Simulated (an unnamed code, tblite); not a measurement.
Cost and result up the ladder for Cu(C2H4)(CN) (C₃H₄CuN) (9 atoms). Charge 0, multiplicity 1. Geometry: r2SCAN-D4/def2-SVP.

Cartesian coordinates in Å:
```
Cu -0.582 -0.265 0.450
C 1.303 -0.009 -0.303
C 0.416 0.771 -1.002
H 1.883 0.398 0.534
H 1.595 -1.003 -0.664
H -0.028 0.425 -1.943
H 0.260 1.826 -0.746
C -1.982 -0.880 1.505
N -2.866 -1.265 2.169
```

The unnamed code on 4 threads of Arm Neoverse V2 on a shared host; xTB runs through tblite. Times are rough, summed over both states, and most runs start from the orbitals of an earlier one. PBE0-D4/def2-TZVP serves as the yardstick here, not as an exact answer. The other state is a doublet.

The xTB rows come from tblite.

Raw xTB energies of ions are shifted by several eV.

```tsv
level	functions	wall time	vertical IE (eV)	difference from PBE0-D4/def2-TZVP (eV)
GFN2-xTB	29	-	13.35	3.30
GFN1-xTB	33	-	14.18	4.13
PBE-D4/def2-TZVP (with forces)	193	5 s	9.86	-0.20
PBE0-D4/def2-TZVP	193	13 s	10.06	0.00
r2SCAN-D4/def2-TZVP	193	17 s	9.88	-0.18
```
